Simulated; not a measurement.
Input and output for `C=NB(F)F`.

```yaml
crystal:
  periodic: [false, false, false]
  atoms:
    - {symbol: C, position_ang: [-0.782033, 0.246341, 0.962150]}
    - {symbol: N, position_ang: [0.281122, 0.202199, 0.313259]}
    - {symbol: B, position_ang: [0.822916, -0.228131, -0.905428]}
    - {symbol: F, position_ang: [1.379791, -1.425148, -1.019313]}
    - {symbol: F, position_ang: [0.899614, 0.590565, -1.944552]}
    - {symbol: H, position_ang: [-1.734237, -0.151968, 0.589592]}
    - {symbol: H, position_ang: [-0.805872, 0.698141, 1.958693]}
basis:
  gaussian: {orbitals: aug-cc-pVTZ}
total_charge: 1
magnetization: {spin_polarized: true, initial_magnetization: 1}
hamiltonian: {xc: {name: PBE0}}
output: {forces: true}
```

```sh
$ dft run in.yaml --threads 2 --pin off --events-out ev --progress --plain --max-ram 4352MiB
```

Shortened log:

```
Functional definition: PBE0
  name "PBE0"
  cite "Adamo & Barone, J. Chem. Phys. 110, 6158 (1999) doi:10.1063/1.478522"
  cite "Perdew, Burke & Ernzerhof, Phys. Rev. Lett. 77, 3865 (1996) doi:10.1103/PhysRevLett.77.3865"
  parent pbe
  parameter a = 0.25
  parameter kappa = 0.804
  parameter beta = 0.06672455060314922
  exchange = (1 - a)*pbe_x(kappa = kappa, mu = beta*pi^2/3) + a*exact_x
  correlation = pbe_c(beta = beta)
1187 factors; their error is unknown
mean field evaluation 1: about -8645.1419 eV, gradient 6.1e1 eV
mean field evaluation 2: about -8629.8012 eV, gradient 8.9e1 eV
mean field evaluation 4: about -8656.5674 eV, gradient 5.4e0 eV
mean field evaluation 8: about -8656.6981 eV, gradient 2.2e-1 eV
mean field evaluation 16: about -8656.6883 eV, gradient 2.6e-3 eV
mean field -8656.68833316 eV, -318.1274285297 hartree, gradient 9.3e-6 eV, S^2 0.760828; 0 other end points of the search recorded, 0 dependent functions left out
the calculation of the forces begins
reference -8656.68836663 eV, -318.1274297596 hartree; 19, 18 occupied and 257, 258 virtual orbitals, 1187 factors
Total energy: -8656.68836663 eV, -318.1274297596 hartree
Atom 0 at    -0.782033     0.246341     0.962150 Å, force     1.697163     0.375203    -0.065028 eV/Å
Atom 1 at     0.281122     0.202199     0.313259 Å, force    -3.656546     0.439781     2.858767 eV/Å
Atom 2 at     0.822916    -0.228131    -0.905428 Å, force     3.690181    -1.411306    -4.991248 eV/Å
Atom 3 at     1.379791    -1.425148    -1.019313 Å, force    -1.054808     1.222949     0.713825 eV/Å
Atom 4 at     0.899614     0.590565    -1.944552 Å, force    -0.623662    -0.586412     1.544287 eV/Å
Atom 5 at    -1.734237    -0.151968     0.589592 Å, force    -0.093607    -0.165636    -0.312056 eV/Å
Atom 6 at    -0.805872     0.698141     1.958693 Å, force     0.041279     0.125421     0.251453 eV/Å
Dipole moment:    -1.003545     0.309482     1.195607 e Å
```

Run time 12 s (2 threads of an Arm Neoverse V2 on a shared host); peak host memory 0.82 GiB.
